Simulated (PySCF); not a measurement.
A geometry optimisation on Ag(PMe3)(SMe) (`C[S][Ag]<-[P](C)(C)C`).

Computed with PBE0-D3(BJ)/def2-SVP geometry optimisation, gas phase, def2 core potentials past Kr (PySCF 2.14.0). Start geometry: GFN2-xTB. A driver script takes a list of jobs; this job's settings line and coordinates (Å) are shown.

Input:
```
{"job": {"xc": "PBE0", "basis": "def2-SVP", "d3": "d3bj", "grid": 1, "maxiter": 30, "shake": 0.03, "kind": "geom"}, "charge": 0, "multiplicity": 1}
Ag     0.272410    -0.534960    -1.576250
P      0.187170    -0.483320     0.886320
C      0.691920    -1.958430     1.796160
C      1.317500     0.841970     1.677180
C     -1.435440    -0.176990     1.637570
H      0.668540    -1.758820     2.888160
H      1.812110    -2.187300     1.558280
H      0.172440    -2.782650     1.533440
H      2.257980     0.705360     1.479160
H      0.891100     1.802290     1.349990
H      1.080610     0.790130     2.798050
H     -1.807290     0.790000     1.319820
H     -2.199250    -0.924150     1.363200
H     -1.382900    -0.106490     2.775400
S      0.148370    -0.343220    -3.929020
C     -0.574400     1.372030    -4.284960
H     -1.576400     1.426040    -3.917260
H     -0.629050     1.421030    -5.373450
H      0.041840     2.100920    -3.897170
```

Output:
```
step   0  E = -1045.37471663  max force = 0.161454
step   1  E = -1045.41109870  max force = 0.016020
step   2  E = -1045.41307457  max force = 0.003773
step   3  E = -1045.41350484  max force = 0.001344
step   4  E = -1045.41358025  max force = 0.001271
step   5  E = -1045.41364763  max force = 0.000635
step   6  E = -1045.41366882  max force = 0.000534
step   7  E = -1045.41368302  max force = 0.000340
optimisation converged
```

Energies in Eh; «max force» is the largest Cartesian gradient component in Eh/bohr.

How much energy does the optimisation release, in eV?

E(step 0) − E(last step) = 0.038966 Eh, which is 1.060 eV.

In short: final energy -1045.41368 Eh after 7 steps; dipole 8.73 D.

Give the final coordinates.

0.155 Å rms from the input after alignment:
```
atom  x, y, z in Å
Ag1    0.1292   -0.3274   -1.4362
P2     0.1577   -0.3832    0.9336
C3     0.7524   -1.9532    1.6592
C4     1.2139    0.8783    1.7342
C5    -1.4681   -0.1400    1.7364
H6     0.7351   -1.9196    2.7597
H7     1.7792   -2.1474    1.3171
H8     0.1163   -2.7788    1.3089
H9     2.2506    0.7511    1.3913
H10    0.8765    1.8800    1.4311
H11    1.1785    0.7973    2.8319
H12   -1.8824    0.8323    1.4327
H13   -2.1602   -0.9239    1.3964
H14   -1.3870   -0.1743    2.8342
S15    0.1562   -0.3782   -3.7656
C16   -0.5215    1.2414   -4.2703
H17   -1.5561    1.3871   -3.9266
H18   -0.5254    1.2709   -5.3705
H19    0.0924    2.0811   -3.9131
```

Estimate the wall time. Hardware: an Arm Neoverse V1 with one thread, on a shared host. And the peak memory of the process?

About 3.0 min, with 0.85 GiB resident at the peak, the Python interpreter and its libraries included.
Labels such as C1 count atoms from 1, the log's own numbers from 0.
